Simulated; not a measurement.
A set of 12 reactions (isomerisation), with CCSD(T)/CBS values in kJ/mol:

```tsv
reaction	ΔE
`O[B](F)[GeH3]` → `B[O][GeH2][F]`	49.3
`O[SiH](I)CF` → `FC(I)O[SiH3]`	177.3
`C=NBC[SiH3]` → `C=CB(N)[SiH3]`	-32.1
`C[CH](F)[AlH2]` → `[CH3][Al]([CH3])[F]`	-361.1
`C=C([SiH3])CCl` → `C[Si@H]1C[C@H]1Cl`	1.2
`CN([SiH3])[SiH](O)O` → `CO[SiH2]N[SiH2]O`	22.5
`NCO[SiH](O)F` → `NC(O)(F)[SiH2]O`	329.2
`[CH3][Al]([CH3])[N]=C=O` → `CO[C]1=N[CH2][AlH]1`	379.8
`C[S][InH2]` → `[CH3][InH][SH]`	-51.1
`CC/C=C/CC` → `C=CC(C)(C)C`	-5.1
`C=C[SiH2]N[SiH3]` → `C=N[SiH](C)[SiH3]`	88.2
`C[N](C)[Zr]([F])([F])[NH]C(C)(C)C` → `CC[N](C)[Zr]([F])([F])[N](C)CC`	43.5
```

Gas-phase electronic energies from the program, PBE0-D4/def2-TZVP geometries. CBS: MP2 limit from def2 TZ/QZ plus the TZ coupled-cluster correction, frozen cores. Functionals use def2-TZVPP. B3LYP here is the variant with VWN-RPA as its local correlation; programs differ in this. Elements past krypton have def2 core potentials. For Ge, I, In, Zr outer-core shells are correlated without core-valence functions, which leaves a few kJ/mol of doubt a bond. Scalar relativity is left out up to krypton. One conformer a species, not always the lowest. Close contacts that the SMILES don't draw, and that count in the energies: Al···N 2.39 Å in `CO[C]1=N[CH2][AlH]1`; H···Zr 2.69 Å in `CC[N](C)[Zr]([F])([F])[N](C)CC`.

Problem. Give the mean, mean absolute and largest difference (level minus CCSD(T)/CBS, kJ/mol) for: PBE-D4, PBE0-D4, B3LYP-D4, ωB97X-V, ωB97M-V, B2PLYP, r2SCAN, B3LYP, MP2/def2-TZVPP, CCSD/def2-TZVPP, MP2/def2-QZVPP, SCS-MP2/def2-QZVPP, HF/CBS(def2), CCSD/CBS(def2). (An estimate is asked.)

Solution. The program gave:
| level | mean | mean absolute | largest |
| --- | --- | --- | --- |
| PBE-D4 | -4.2 | 14.7 | -35.2 |
| PBE0-D4 | -2.0 | 9.9 | -21.2 |
| B3LYP-D4 | 0.8 | 8.8 | 14.5 |
| ωB97X-V | -2.1 | 8.0 | 17.6 |
| ωB97M-V | -0.3 | 4.6 | -13.0 |
| B2PLYP | 1.3 | 6.2 | 20.1 |
| r2SCAN | -0.7 | 9.2 | 19.6 |
| B3LYP | 1.9 | 9.6 | 19.7 |
| MP2/def2-TZVPP | 0.1 | 6.4 | 17.8 |
| CCSD/def2-TZVPP | 0.6 | 3.2 | 6.4 |
| MP2/def2-QZVPP | 0.6 | 7.6 | 16.4 |
| SCS-MP2/def2-QZVPP | 1.4 | 5.6 | -18.6 |
| HF/CBS(def2) | 9.2 | 17.1 | 39.1 |
| CCSD/CBS(def2) | 1.6 | 2.0 | 5.4 |

The largest T1 diagnostic in the set is 0.015, for `CC[N](C)[Zr]([F])([F])[N](C)CC` (customary mark 0.02).

CCSD(T)/CBS is a level of theory with its own doubt, and the functionals carry their triple-zeta basis error, so these figures describe this set and don't rank the functionals.

Wall-clock times of runs on species here (8 to 27 atoms): PBE-D4/def2-TZVPP single point (24 runs), 2.2 to 13 s each on 2 to 11 threads, plus one NVIDIA H100 GPU for 6 of the runs; wB97X-V/def2-TZVPP single point (24 runs), 3 to 18 s each on 2 to 11 threads, plus one NVIDIA H100 GPU for 6 of the runs; MP2/def2-QZVPP single point (24 runs), 4.1 to 60 s each on 2 to 11 threads, plus one NVIDIA H100 GPU for 6 of the runs; CCSD(T)/def2-TZVPP single point (24 runs), 7 s to 22 min each on 2 to 11 threads, plus one NVIDIA H100 GPU for 6 of the runs. They ran on various AMD EPYC, Arm Neoverse and Intel Xeon processors (where recorded). Some hosts and some GPUs were shared with other jobs. The program was a development build.
